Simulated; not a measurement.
Consider the ligand exchange at a Zn–S bond: `[CH3][Zn][S][Si](Cl)(Cl)Cl` + `C[Si](C)(C)O` → `[CH3][Zn][O][Si](C)(C)C` + `S[Si](Cl)(Cl)Cl`.

Program: an electronic-structure code. Geometries: PBE0-D4/def2-TZVP. ΔE: electronic, gas phase. CCSD(T)/CBS is the MP2 limit (def2-TZVPP, def2-QZVPP) plus CCSD(T) − MP2 in def2-TZVPP, frozen cores. Functionals use def2-TZVPP. B3LYP here is the variant with VWN-RPA as its local correlation; programs differ in this. HSE06 is defined as in plane-wave codes. Scalar relativity is left out up to krypton. Each species was taken in one conformer, which may not be the lowest. Close contacts that the SMILES don't draw, and that count in the energies: Cl···Zn 2.90 Å in `[CH3][Zn][S][Si](Cl)(Cl)Cl`.

Is it downhill or uphill in electronic energy at CCSD(T)/CBS, and by how much? (An estimate is asked.)

The program gave: Uphill: ΔE = +57.5 kJ/mol.

What do these levels give: PBE-D4, BLYP-D4, r2SCAN-D4, B97M-V, B3LYP-D4, BHLYP-D4, ωB97X-V, HSE06, BHLYP, CCSD/def2-SVP, SCS-MP2/def2-TZVPP, CCSD(T)/def2-TZVPP? (Best estimate.)

The calculation gave: PBE-D4 59.9, BLYP-D4 46.3, r2SCAN-D4 58.9, B97M-V 55.8, B3LYP-D4 51.8, BHLYP-D4 57.3, ωB97X-V 54.9, HSE06 63.2, BHLYP 52.4, CCSD/def2-SVP 43.7, SCS-MP2/def2-TZVPP 48.1, CCSD(T)/def2-TZVPP 50.9 kJ/mol.

Largest T1 diagnostic among the species: 0.013.

From PBE to PBE0 (25 % exact exchange), in def2-TZVPP and without D4, ΔE moves by +5.4 kJ/mol. At CCSD(T), def2-SVP lies −13.1 kJ/mol from the extrapolated value and def2-TZVPP −6.6 kJ/mol. Leaving LDA and LC-ωPBE aside and taking each functional with its dispersion term where it has one, the values, not all of them listed here, spread over 19.1 kJ/mol, from BLYP-D4 to HSE06-D4. LDA lies +3.5 kJ/mol from PBE without D4.

Wall-clock times of runs on species here (6 to 19 atoms): PBE0-D4/def2-TZVPP single point (4 runs), 2 to 9 s each on 2 to 4 threads, plus one NVIDIA H100 GPU for 2 of the runs; PBE0-D4/def2-TZVP vibrational analysis (3 runs), 98 s to 2.1 min each on 2 to 4 threads, plus one NVIDIA H100 GPU for 2 of the runs. They ran on AMD EPYC 7R13 or Arm Neoverse V1 (where recorded). Some hosts and some GPUs were shared, so the times are rough. The program was a development build.
